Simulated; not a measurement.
`[CH3][Al]([Cl])[Cl]` + H₂ → `[CH3][AlH][Cl]` + HCl  (hydrogenolysis of the Al–Cl bond)

Isolated molecules relaxed with PBE0-D4/def2-TZVP; ΔE leaves out vibrations. CCSD(T)/CBS adds triple-zeta CCSD(T) − MP2 to the extrapolated MP2 energy (def2 sets, frozen cores). This one scheme is used for every species. Functionals use def2-TZVPP.

```tsv
species	B97M-V energy (Eh)
`[CH3][Al]([Cl])[Cl]`	-1202.65662
H₂	-1.17250
`[CH3][AlH][Cl]`	-743.07789
HCl	-460.69783
```

Problem. Work out ΔE.

Solution. ΔE = (-743.07789) + (-460.69783) − (-1202.65662) − (-1.17250) = 0.05340 Eh = +140.2 kJ/mol. CCSD(T)/CBS gives +149.6 kJ/mol.

Largest T1 diagnostic among the species: 0.009.

In def2-TZVPP, CCSD(T) changes the Hartree–Fock value by +6.6 kJ/mol (the triples alone add +3.1 kJ/mol) and MP2 changes it by +16.4 kJ/mol. Leaving LDA and LC-ωPBE aside and taking each functional with its dispersion term where it has one, the values, not all of them listed here, spread over 14.6 kJ/mol, from B97M-V to r2SCAN-D4. The D4 term adds +6.7 kJ/mol with B3LYP and +3.7 kJ/mol with PBE0; it sums over pairs of atoms, weighted by their polarisabilities, and B3LYP, whose exchange is more repulsive, gets the larger term.

B3LYP here is the variant with VWN-RPA as its local correlation; programs differ in this.

Wall-clock times of runs on species here (2 to 7 atoms): PBE0-D4/def2-TZVPP single point (4 runs), 0.05 to 2.3 s each; PBE0-D4/def2-TZVP vibrational analysis (4 runs), 0.15 to 58 s each. They ran on 2 to 4 threads of Arm Neoverse V2 (where recorded). Some hosts were shared with other jobs. The program was a development build.
